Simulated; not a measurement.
Seven cases of atomisation energy of first-row species (electronic energies, kcal/mol); geometries: B3LYP-D3(BJ)/def2-TZVP. The cases were drawn at random from those of this class that have a high level and all functionals, leaving out states under which another spin lies or may lie. Left out are anions, K, Ca, elements past Kr, ionisation of Li, Na and Mg, pi-pi* triplets of linear molecules and other triplets made from a closed-shell parent. Runs that doubt their state, and full CI more than 15 mEh from coupled cluster, are set aside; a case stays where another high level and all functionals remain. AFQMC serves as high level only in triple zeta or larger, with a steady walk, a bar under 0.8 kcal/mol and agreement with other high levels or trials where they ran; where none ran, an unstable determinant or (outside 3d species) a high T1 diagnostic also bars it, so strongly correlated cases are thinned. No case was kept or dropped by the size of a functional's miss. High levels with a bar over 0.5 kcal/mol are left out too, and the seventh case lies inside the range of the six. Affinities count positive where energy is released, gaps as the second state minus the first. r2SCAN is by the program in def2-TZVPD. High levels: P = CCSD(T)/CBS(cc-pVQZ,cc-pV5Z) + [CCSDT(Q) - CCSD(T)]/cc-pVTZ + core + X2C; Q = CCSD(T)/CBS(cc-pVTZ,cc-pVQZ) + [CCSDT(Q) - CCSD(T)]/cc-pVDZ + core + X2C; R = CCSD(T)/CBS(cc-pVTZ,cc-pVQZ) + [CCSDT(Q) - CCSD(T)]/cc-pVTZ + core + X2C. Open shells are spin-unrestricted; no spin-orbit coupling. CBS(X,Y): correlation extrapolated as X^-3, Hartree-Fock from the larger set (Q,5: extrapolated as (X+1)exp(-9√X)). A bracket is a step between two methods taken in the basis named. Functionals run without relativity, which enters their misses. 'core' is core correlation in cc-pwCVTZ, 'X2C' scalar relativity in cc-pVTZ-DK, both at CCSD(T). For partners of very few electrons the exact lower level stands in for a higher one. The restricted determinant of C2H5B (BC=C, singlet) is unstable towards broken spin symmetry in at least one set run. The UHF reference of C2H4B (BC=[CH], doublet) is spin-contaminated (<S^2> up to 0.20 over the pure value in the sets run).

```json
[
 {"case": "BNH6 (SMILES B.N)", "r2SCAN": "608.9", "level": "R", "high level": "611.7"},
 {"case": "H6BNO (SMILES OB.N)", "r2SCAN": "741.9", "level": "Q", "high level": "746.8"},
 {"case": "C2H4B (SMILES BC=[CH], doublet)", "r2SCAN": "630.7", "level": "Q", "high level": "623.4"},
 {"case": "C2H7B (dimethylborane, SMILES CBC)", "r2SCAN": "898.6", "level": "Q", "high level": "896.6"},
 {"case": "CH4BO (SMILES C[B]O, doublet)", "r2SCAN": "638.1", "level": "Q", "high level": "631.9"},
 {"case": "BNH3F (SMILES NBF)", "r2SCAN": "560.2", "level": "P", "high level": "560.5"},
 {"case": "C2H5B (SMILES BC=C)", "r2SCAN": "740.7", "level": "Q", "high level": "withheld"}
]
```

**Question.** Fit a straight line from r2SCAN to the high level over the first six rows by least squares, predict the seventh, and compare with the calculation.

**Answer.** Means: r2SCAN 679.73, high level 678.48. Sxx = 75210.5, Sxy = 75459.3, slope 1.0033, intercept -3.49 kcal/mol; residual standard deviation 5.4 kcal/mol. Seventh row: 1.0033·(740.7) -3.49 = 739.7 kcal/mol. The calculation gave 739.2 kcal/mol: the line differs from it by +0.5, r2SCAN itself by +1.5.
